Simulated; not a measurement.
Dy12+, 54 electrons, occupied as [Kr] 4d10 4f(5/2: 6, 7/2: 0) 5s1 5p(1/2: 1, 3/2: 0) (not the ground configuration).

All-electron calculation, Dirac Kohn-Sham, relativistic LDA (MacDonald-Vosko exchange, VWN5 correlation), spin-unpolarised, spherical densities, finite nucleus; Fermi nuclear charge, rms radius 5.2218 fm. Program: a radial shooting solver on a logarithmic mesh with Libxc functionals.

Energy parts (hartree):
total: -12093.9349
kinetic: 13222.7648
electron-nucleus: -29338.7167
Hartree: 4248.3924
exchange-correlation: -226.3753

Orbitals (lengths in bohr, moments of r in powers of bohr; r(90%) holds 90 % of the orbital's charge):
orbital  occ.  eigenvalue (hartree)  <1/r>  r(90%)      <r^2>      <r>  small-component weight
1s1/2       2             -1965.271  74.23  0.0384  0.0006145  0.02121                6.03e-02
2s1/2       2             -334.8002  17.79   0.139   0.009527  0.08954                1.34e-02
2p1/2       2             -319.2161  17.78   0.123   0.006886  0.07460                1.35e-02
2p3/2       4             -290.1472  15.58   0.132   0.008109  0.08162                1.24e-02
3s1/2       2             -81.34234  6.503   0.345    0.06316   0.2349                4.29e-03
3p1/2       2             -74.47240  6.424   0.337    0.05854   0.2243                4.23e-03
3p3/2       4             -68.42970  5.864   0.356    0.06547   0.2376                3.94e-03
3d3/2       4             -56.51189  5.751   0.327    0.05181   0.2099                3.83e-03
3d5/2       6             -55.18548  5.612   0.333    0.05374   0.2140                3.75e-03
4s1/2       2             -22.83881  2.753   0.755     0.3124   0.5261                1.41e-03
4p1/2       2             -20.10269  2.653   0.776     0.3248   0.5345                1.33e-03
4p3/2       4             -18.70275  2.463   0.817     0.3601   0.5631                1.23e-03
4d3/2       4             -14.14554  2.267   0.873     0.3955   0.5854                1.07e-03
4d5/2       6             -13.88253  2.222   0.887     0.4080   0.5948                1.05e-03
4f5/2       6              -8.30023  1.863    1.04     0.5095   0.6537                7.59e-04
4f7/2       0              -8.25393  1.848    1.05     0.5166   0.6584                7.50e-04
5s1/2       1              -8.89888  1.235    1.55      1.365    1.108                4.33e-04
5p1/2       1              -7.93854  1.164    1.64      1.515    1.165                3.96e-04
5p3/2       0              -7.60633  1.107    1.71      1.640    1.213                3.75e-04

The highest occupied level is 5p1/2 at -216.02 eV. The configuration is held as typed, so some empty levels lie below it. The density falls to 0.001 e/bohr^3 at r = 2.21 bohr. The electron density at the nucleus is 7.303e+05 e/bohr^3. Summed over all electrons, <r^2> = 13.78 bohr^2, which gives a Langevin (diamagnetic) susceptibility term of -10.9 x 10^-6 cm^3/mol.

Cost: the run behind this took 0.16 s on one thread (processor not recorded).
